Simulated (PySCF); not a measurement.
## Electron correlation in Sc⁺ (scandium, charge +1)

[Ar] 3d2, high-spin 3F determinant (an excited configuration). Computed with PySCF 2.14 in aug-cc-pVTZ, with no relativity, point nucleus. Frozen: [Ar]; 2 electrons correlated.

With two correlated electrons CCSD is exact within the correlated space (frozen core and kept virtual orbitals).

```json
{"level": "CCSD", "correlation energy (mhartree)": "-7.63"}
```

Diagnostics: T1 = 0.0070, D1 = 0.0099, largest double amplitude 0.037.

Cost of the coupled-cluster step: of the order of 9 core-seconds, for 2 correlated electrons.
